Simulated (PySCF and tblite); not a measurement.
Results of a calculation; reference values are marked as such.
C6H6O2, numbered as in [CH3:1][C:2](=[O:3])[c:4]1[cH:5][cH:6][o:7][cH:8]1.

Geometries GFN2-xTB; weights from CAM-B3LYP-D3(BJ)/pcSseg-1 (IEF-PCM, chloroform) energies and GFN2-xTB thermal corrections, with symmetry numbers and mirror pairs. Conformers within 3 kcal/mol (GFN2-xTB free energy) were kept, 10 at most. GIAO shieldings: CAM-B3LYP/pcSseg-1 (IEF-PCM, chloroform). Shifts are against TMS (¹H), TMS (¹³C) at the same level. Run with PySCF (density fitting) and tblite.

Torsions listed: O3–C2–C4–C5.

```
conformer  shape  symmetry  E(GFN2) kcal/mol  E(DFT) kcal/mol
        1     0°        Cs              0.73             0.00
        2   180°        Cs              0.00             0.35
```

Q: How much do the weights at 298.15 K and the averaged shift of H5 depend on how the conformers are weighted?

A: 
```csv
weighting,1 (%),2 (%),δ (ppm),rms dipole (D)
"DFT energy with thermal terms, symmetry and mirror images (full scheme)",68,32,7.23,3.60
DFT energy with symmetry and mirror images,64,36,7.22,3.62
bare DFT energy,64,36,7.22,3.62
GFN2-xTB energy with symmetry and mirror images,23,77,7.16,3.83
GFN2-xTB free energy,25,75,7.16,3.81
leading conformer alone,100,0,7.27,3.44
equal weights,50,50,7.20,3.69
```

The largest departure from the full scheme, 0.06 ppm, comes with: GFN2-xTB energy with symmetry and mirror images.


Conformer gaps in pcSseg-1 on xTB geometries can be 2 kcal/mol off for S=O, P=O and other polar bonds.

Time and hardware: the calculation behind this (14 atoms in its input) took 82 s (wall time) on one thread of Arm Neoverse V1. The host was shared with other jobs, which can slow a run.
